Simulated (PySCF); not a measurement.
Series: O-capped tin trimers [(RSn)3O(OH)3(HCO2)3]+. All species are isolated molecules in the gas phase. Each species was relaxed from one start; no search for lower structures was made at this level. In the def2 sets, heavy atoms carry core potentials.

The LUMO from two functionals at the same geometries (PBE0-D3(BJ)/def2-SVP), both in PySCF: PBE-D3(BJ)/def2-SVP and B3LYP-D3(BJ)/def2-SVP. B3LYP has the VWN-RPA correlation part, as in Gaussian. 

```tsv
species	B3LYP-D3(BJ)/def2-SVP (eV)
R = CH3 ([(CH3Sn)3O(OH)3(HCO2)3]+)	-4.43
R = i-C3H7 ([(i-C3H7Sn)3O(OH)3(HCO2)3]+)	-4.37
R = CF3	-5.53
R = CF3CH2 ([(CF3CH2Sn)3O(OH)3(HCO2)3]+)	-4.84
```

### Question
What does PBE-D3(BJ)/def2-SVP give for each?

### Answer

- R = CH3 ([(CH3Sn)3O(OH)3(HCO2)3]+): -5.11
- R = i-C3H7 ([(i-C3H7Sn)3O(OH)3(HCO2)3]+): -5.01
- R = CF3: -6.03
- R = CF3CH2 ([(CF3CH2Sn)3O(OH)3(HCO2)3]+): -5.48
Over these rows, drawn at random from the members with no instability flagged (it was tested for open shells, ions and some series alone), PBE minus B3LYP-D3(BJ): mean -0.61 eV, from -0.68 eV to -0.50 eV.
